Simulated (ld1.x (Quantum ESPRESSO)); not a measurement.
# gold (Au): ultrasoft pseudisation with revPBE, fully relativistic reference atom.

- Element: Au (Z = 79)
- Generator: ld1.x (Quantum ESPRESSO) 7.5
- Type: ultrasoft
- Functional: revPBE
- Relativity: fully relativistic
- Frozen core: [Xe] 4f14
- Valence charge: 11
- Reference configuration: 5d10 6s0 6p1
- Partial waves: 6s (bound, empty): rcut 2.15, rcutus 2.30 bohr; 6s channel at 0.65 Ry: rcut 2.15, rcutus 2.30 bohr; 6p (bound): rcut 3.00, rcutus 3.45 bohr; 6p channel at 1.25 Ry: rcut 3.00, rcutus 3.45 bohr; 5d (bound): rcut 2.10, rcutus 2.45 bohr; 5d channel at 0.05 Ry: rcut 2.10, rcutus 2.45 bohr
- Local potential: all-electron potential smoothed inside 2.50 bohr (lloc = -1)
- Core correction: a·sin(br)/r model core, default radius (core density twice the valence density)
- Augmentation charge: built from norm-conserving waves at rcut, not smoothed further

Open shells are filled in proportion to 2j + 1 (rel_dist='average').

(1) Is the overlap operator S = 1 + Σ q|β⟩⟨β| positive definite (Bessel basis up to 400 Ry)?

A Bessel basis up to 400 Ry misses an occupied level by 0.16 Ry, so cutoffs and ghosts were not judged.

Answers

(1) Yes: its lowest eigenvalue is 0.26 (p1/2 channel).

Its largest configuration-test error is -1069 meV (5d8 6s0 6p0), which is poor. Test run stopped at test 7 of 7 (negative rho).

Timing: the run behind this took 2.8 s (wall time) on one thread (processor not recorded).
